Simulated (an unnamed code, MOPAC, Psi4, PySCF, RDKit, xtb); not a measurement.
Pair of molecules: GeH4 (SMILES [GeH4]) (first 5 atoms) with H4OSi (SMILES O[SiH3]); geometry from B3LYP-D3(BJ)/def2-TZVP, rigid monomers moved along the line of their centres of mass till Ge1···O6 is 4.53 Å.
(charge 0, multiplicity 1):
```xyz
11

Ge     0.39343    -0.39215     0.44314
H     -0.90285    -1.19268     0.62537
H      1.37108    -0.70008     1.58413
H      0.08432     1.11010     0.40105
H      1.04381    -0.80140    -0.89261
O     -1.18698     0.69197     4.54388
Si    -0.41357     0.57625     6.00217
H     -2.08890     1.01998     4.52276
H     -0.30293     1.89981     6.66309
H      0.92947     0.04713     5.69992
H     -1.12790    -0.34206     6.92265
```

```tsv
level	interaction energy (meV)	minus MP2/CBS(def2-SVPD, def2-TZVPPD) + ΔCCSD(T)/def2-SVPD	cost
UFF	-18.8	4.1	-
GFN-FF	-18.8	4.1	-
AM1	2.0	24.9	-
PM3	14.2	37.1	-
PM6	113.1	136.0	-
PM7	-13.5	9.4	-
GFN1-xTB	-110.9	-88.1	-
GFN2-xTB	-32.0	-9.1	-
HF/3-21G (no counterpoise)	-40.7	-17.8	-
HF/6-31G*	-9.1	13.8	-
HF/6-31G* (no counterpoise)	-23.3	-0.4	-
HF/def2-SVPD	-10.3	12.6	-
HF/def2-TZVPPD	-10.2	12.7	-
PBE/def2-TZVPPD	-12.7	10.2	×1
BP86/6-31G* (no counterpoise)	-17.8	5.1	-
r2SCAN/def2-TZVPPD	-12.8	10.1	×2
r2SCAN-D3(BJ)/def2-TZVPPD	-22.6	0.3	×2
r2SCAN-D4/def2-TZVPPD	-22.3	0.6	×2
B3LYP/3-21G (no counterpoise)	-39.7	-16.8	-
B3LYP/6-31G*	-3.6	19.3	-
B3LYP/6-31G* (no counterpoise)	-26.0	-3.1	-
B3LYP/LANL2DZ (no counterpoise)	-16.7	6.2	-
B3LYP/def2-TZVPPD	-2.5	20.4	×1
B3LYP-D3(BJ)/def2-TZVPPD	-22.6	0.3	×1
B3LYP-D4/def2-TZVPPD	-25.1	-2.2	×1
PBE0/def2-TZVPPD	-11.4	11.5	×1
PBE0-D3(BJ)/def2-TZVPPD	-26.6	-3.7	×1
PBE0-D4/def2-TZVPPD	-28.1	-5.2	×1
wB97X-V/def2-TZVPPD	-22.7	0.2	×3
MP2/6-31G*	-12.6	10.3	-
MP2/6-31G* (no counterpoise)	-36.7	-13.8	-
MP2/def2-SVPD	-21.5	1.3	-
MP2/def2-TZVPPD	-21.6	1.2	×0.7
MP2/CBS(def2-SVPD, def2-TZVPPD)	-21.7	1.2	-
SCS-MP2/def2-SVPD	-18.9	4.0	-
SCS-MP2/def2-TZVPPD	-18.9	4.0	-
CCSD/def2-SVPD	-20.9	2.0	-
CCSD(T)/def2-SVPD	-22.7	0.2	×5
MP2/CBS(def2-SVPD, def2-TZVPPD) + ΔCCSD(T)/def2-SVPD	-22.9	0.0	×6
SAPT0/aug-cc-pVDZ	-23.8	-0.9	-
```

 The comparison column counts from a level with limits of its own.

The rows run from -110.9 (GFN1-xTB) to 113.1 meV (PM6). From def2-SVPD to def2-TZVPPD MP2 changes by -0.1. The dispersion term adds -9.8 in r2SCAN-D3(BJ), -9.5 in r2SCAN-D4, -20.0 in B3LYP-D3(BJ). The 5 functionals in def2-TZVPPD without D3 or D4 span 20.2, from wB97X-V to B3LYP.

Monomers are frozen at their geometry in the pair; levels with a basis set take the counterpoise correction. Rows marked so take none. RDKit's UFF carries no charges.

Cores are frozen in the correlated methods. Filled d and f shells under p-block atoms count as core. CBS: X⁻³ extrapolation of the correlation energy, Hartree–Fock from the larger set. Rows in 3-21G, 6-31G*, LANL2DZ carry no dispersion term and start afresh at each structure (6-31G* with six Cartesian d functions); the Pople sets are all-electron and without relativity. MP2/6-31G* freezes PySCF's default core, which leaves 3d correlated. LANL2DZ brings its own core potentials from Na on. The state reached by AM1, PM3, PM6, PM7 isn't checked; PM7 holds dispersion and hydrogen-bond terms.

Codes used: the unnamed code with Gaussian orbitals; MOPAC for AM1, PM3, PM6, PM7 (differences of heats of formation); Psi4 for SAPT; PySCF for 3-21G rows, 6-31G* rows, LANL2DZ rows, the dispersion terms; RDKit for the force fields; xtb for the GFN methods. Each number belongs to the level named beside it.

Costs are rough ratios of core time to PBE/def2-TZVPPD (about 10 s over the structures, on one shared machine); a dash marks a level with no comparable run of its own.
